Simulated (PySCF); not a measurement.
Computed with PBE-D3(BJ)/def2-TZVP // B3LYP-D3(BJ)/def2-TZVP run with PySCF 2.14.0. Gas-phase values, no solvent. One relaxed conformer stands for a flexible species; it need not be the lowest. 

Reference species (SMILES): `CC1(C)C=C1` (neutral, multiplicity 1).

```yaml
HOMO–LUMO gap: 5.15 eV
```

Changed species: `C#CCCC`.

**Question.** What does the change do to the HOMO–LUMO gap?

**Answer.** the HOMO–LUMO gap rises by 1.37 eV, to 6.52 eV.
